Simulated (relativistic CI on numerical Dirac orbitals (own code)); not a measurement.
# Calculated levels, Hs⁶¹⁺

Method of calculation: Dirac-Coulomb-Breit CI, orbitals from a KLI potential per configuration, model QED, unscaled Slater integrals (own radial code, finite nucleus).

Configuration list (outside the closed core [Ar] 3d10): 4s²4p⁶4d¹⁰4f, 4s²4p⁶4d⁹4f², 4s²4p⁵4d¹⁰4f², 4s²4p⁶4d¹⁰5s, 4s²4p⁴4d¹⁰4f³, 4s²4p⁶4d¹⁰5p, 4s4p⁶4d¹⁰4f², 4s²4p⁶4d⁹4f5s, 4s²4p⁶4d⁸4f²5s, 4s²4p⁶4d¹⁰5d, 4s²4p⁶4d⁹5s², 4s²4p⁶4d⁹4f5p, 4s²4p⁶4d¹⁰5f, 4p⁶4d¹⁰4f³, 4s²4p⁶4d⁹5s5p, 4s²4p⁶4d¹⁰5g. Levels of other configurations are missing.

```tsv
No.	Configuration	Term	J	E (Ry)	%	Landé g	Lifetime (s)
41	4d⁹4f²(3P)	²P	1/2	31.7028	45	1.485	1.91e-06
42	4d⁹4f²(3P)	²P	3/2	31.7658	33	1.238	2.76e-09
43	4d⁹4f²(3P)	⁴P	5/2	31.8577	41	1.209	4.52e-10
44	4d⁹4f²(3H)	⁴G	5/2	32.0660	38	0.865	7.31e-13
45	4d⁹4f²(3H)	⁴K	17/2	32.5812	74	1.135	1.75e-06
46	4d⁹4f²(3P)	²D	3/2	32.7532	36	0.859	5.30e-13
47	4d⁹4f²(1I)	²G	7/2	32.7878	33	0.910	5.00e-13
48	4d⁹4f²(1I)	²G	7/2	32.8401	36	1.075	2.33e-12
49	4d⁹4f²(3F)	⁴H	13/2	32.9692	54	1.144	1.57e-06
50	4d⁹4f²(1G)	²H	11/2	33.0594	49	1.134	1.07e-06
51	4d⁹4f²(1G)	²G	9/2	33.2656	52	1.141	7.61e-12
52	4d⁹4f²(3H)	⁴I	15/2	33.2975	53	1.119	1.56e-06
53	4d⁹4f²(3H)	²H	11/2	33.3965	46	1.117	1.15e-06
54	4d⁹4f²(3F)	²P	3/2	33.4402	44	1.126	2.62e-11
55	4d⁹4f²(3F)	²D	5/2	33.5057	47	1.162	9.13e-11
56	4d⁹4f²(3H)	⁴H	13/2	34.0589	47	1.123	1.22e-06
57	4d⁹4f²(1D)	²F	7/2	34.2066	51	1.147	1.75e-10
58	4d⁹4f²(1D)	²G	9/2	34.2550	45	1.162	1.07e-11
59	4d⁹4f²(3P)	²P	1/2	34.5386	55	1.111	1.19e-06
60	4d⁹4f²(1D)	²P	3/2	34.6596	42	1.176	1.00e-09
61	4d⁹4f²(1I)	²H	9/2	34.7552	31	1.092	9.50e-13
62	4d⁹4f²(3H)	⁴F	7/2	35.1507	24	1.117	5.73e-13
63	4d⁹4f²(1D)	²D	5/2	35.3463	34	1.195	1.07e-12
64	4d⁹4f²(1S)	²D	5/2	35.5427	58	1.198	1.23e-12
65	4d⁹4f²(3H)	⁴K	11/2	36.1110	64	0.822	6.96e-08
66	4d⁹4f²(1D)	²F	5/2	36.5696	49	0.824	8.92e-11
67	4d⁹4f²(3H)	⁴I	9/2	36.7266	47	0.835	9.77e-11
68	4d⁹4f²(3F)	⁴H	7/2	37.0682	50	0.788	1.39e-12
69	4d⁹4f²(3F)	²P	1/2	37.2535	57	0.818	6.58e-08
70	4d⁹4f²(1S)	²D	3/2	38.5213	44	0.768	4.36e-11
71	4d⁹4f²(1G)	²G	7/2	38.7342	38	1.001	3.57e-13
72	4d⁹4f²(3H)	⁴K	13/2	38.9135	57	0.967	6.36e-08
73	4d⁹4f²(3F)	⁴F	5/2	38.9369	31	0.959	1.12e-11
74	4d⁹4f²(3H)	²G	7/2	38.9767	40	0.883	2.55e-13
75	4d⁹4f²(3F)	⁴H	9/2	39.0092	44	0.987	3.11e-10
76	4d⁹4f²(3P)	⁴F	3/2	39.2055	40	0.911	2.57e-11
77	4d⁹4f²(1G)	²I	11/2	39.2261	34	0.968	6.58e-08
78	4d⁹4f²(3F)	⁴G	7/2	39.4199	42	1.014	4.10e-12
79	4d⁹4f²(3H)	⁴I	11/2	39.5016	34	1.015	6.21e-08
80	4d⁹4f²(1G)	²H	9/2	39.5045	35	1.023	4.05e-11
81	4d⁹4f²(3P)	⁴D	1/2	39.5366	74	0.308	7.29e-08
82	4d⁹4f²(1I)	²L	15/2	39.5497	61	0.985	6.61e-08
83	4d⁹4f²(1G)	²D	5/2	39.8017	37	1.113	1.14e-11
84	4d⁹4f²(3F)	⁴H	9/2	39.9179	51	0.994	4.22e-11
85	4d⁹4f²(3F)	²P	3/2	39.9829	26	1.209	4.13e-12
```

Energies count from the lowest computed level; lifetimes are radiative, by E1, M1, E2, M2, E3 decay to levels of this space only. Percentages are summed over parent terms; the parents shown are those of the largest component, closed shells are left out there.

The mean weight of the leading LS term, summed over parents, in these 45 levels is 45 %, and that of the leading jj configuration (from the same eigenvectors) 92 %, so jj coupling describes them better and the LS labels are nominal.

At this charge energies of transitions that change n are usually good to better than 1 %, and those within a shell (Δn = 0) to a few per cent.

LS names give the leading component of a level, which can be under half, so a name can repeat, a term be missing and a line seem to break the LS rules.

Cost: the calculation behind this took 1.8 s of wall time on one thread (processor not recorded).
